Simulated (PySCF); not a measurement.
C3H7FOSi.
Atom-mapped SMILES: `[O:1]=[C:2]([SiH3:3])[CH2:4][CH2:5][F:6]` (hydrogens: H7, H8, H9 on Si3; H10, H11 on C4; H12, H13 on C5)

The same species was optimised twice, with GFN2-xTB and with PBE0-D3(BJ)/def2-SVP (PySCF), and the same property calculations (PySCF, gas phase) were run on both structures.

| coordinate | GFN2-xTB | PBE0-D3(BJ)/def2-SVP | change |
| --- | --- | --- | --- |
| C2–Si3 (Å) | 1.927 | 1.946 | +0.019 |
| C4–C5 (Å) | 1.522 | 1.515 | -0.007 |
| C5–F6 (Å) | 1.375 | 1.378 | +0.003 |
| C2–C4 (Å) | 1.520 | 1.517 | -0.003 |
| O1=C2 (Å) | 1.209 | 1.210 | +0.001 |
| O1–C2–Si3 (°) | 120.9 | 118.2 | -2.7 |
| Si3–C2–C4 (°) | 118.5 | 120.6 | +2.1 |
| C2–C4–C5 (°) | 110.6 | 111.9 | +1.3 |
| O1–C2–C4 (°) | 120.7 | 121.1 | +0.4 |
| C4–C5–F6 (°) | 110.5 | 110.0 | -0.5 |
| O1–C2–C4–C5 (°) | 117 | 112 | -5 |
| C2–C4–C5–F6 (°) | 66 | 60 | -6 |

Rotational constants: A = 3526, B = 2342, C = 1538 MHz (GFN2-xTB) against A = 3515, B = 2282, C = 1524 MHz (PBE0-D3(BJ)/def2-SVP). Point groups within 0.08 Å: C1 and C1.

On the GFN2-xTB structure: HOMO (eV) -6.90 [PBE0/pcSseg-1]; LUMO (eV) -1.27 [PBE0/pcSseg-1]; dipole (D) 2.17 [PBE0/pcSseg-1]; GIAO shielding of O1 (ppm) -547.8 [PBE0/pcSseg-1]; GIAO shielding of C2 (ppm) -59.6 [PBE0/pcSseg-1]; GIAO shielding of Si3 (ppm) 435.3 [PBE0/pcSseg-1]; GIAO shielding of C4 (ppm) 128.9 [PBE0/pcSseg-1]; GIAO shielding of C5 (ppm) 102.4 [PBE0/pcSseg-1]; GIAO shielding of F6 (ppm) 414.6 [PBE0/pcSseg-1].

**Question.** What do these properties become on the PBE0-D3(BJ)/def2-SVP structure?

**Answer.** 
| property | level | on GFN2-xTB | on PBE0-D3(BJ)/def2-SVP | change |
| --- | --- | --- | --- | --- |
| HOMO (eV) | PBE0/pcSseg-1 | -6.90 | -7.00 | -0.10 |
| LUMO (eV) | PBE0/pcSseg-1 | -1.27 | -1.38 | -0.11 |
| dipole (D) | PBE0/pcSseg-1 | 2.17 | 2.40 | +0.23 |
| energy, GFN2-xTB geometry as zero (kcal/mol) | PBE0/pcSseg-1 | 0.0 | -1.3 | -1.3 |
| GIAO shielding of O1 (ppm) | PBE0/pcSseg-1 | -547.8 | -551.1 | -3.3 |
| GIAO shielding of C2 (ppm) | PBE0/pcSseg-1 | -59.6 | -59.4 | +0.2 |
| GIAO shielding of Si3 (ppm) | PBE0/pcSseg-1 | 435.3 | 434.8 | -0.5 |
| GIAO shielding of C4 (ppm) | PBE0/pcSseg-1 | 128.9 | 128.4 | -0.5 |
| GIAO shielding of C5 (ppm) | PBE0/pcSseg-1 | 102.4 | 101.6 | -0.8 |
| GIAO shielding of F6 (ppm) | PBE0/pcSseg-1 | 414.6 | 415.4 | +0.8 |

The heavy atoms differ by 0.063 Å rms after alignment. Among bonds between heavy atoms C2–Si3 changes most (+0.019 Å). Changes are differences of the printed values. Neither structure is proved a minimum here.

The values belong to the conformer `[O:1]=[C:2]([SiH3:3])[CH2:4][CH2:5][F:6]`: O1–C2–C4–C5 112°, C2–C4–C5–F6 60°.

Wall time of the runs with 13 atoms in the input: PBE0/pcSseg-1 NMR shielding (2 runs), 24 to 42 s each; PBE0-D3(BJ)/def2-SVP geometry optimisation, 56 s. They ran on one thread of Arm Neoverse V1 or Intel Xeon at 2.5 GHz. Each time covers all that its run computed. The hosts were shared, so the times are rough.
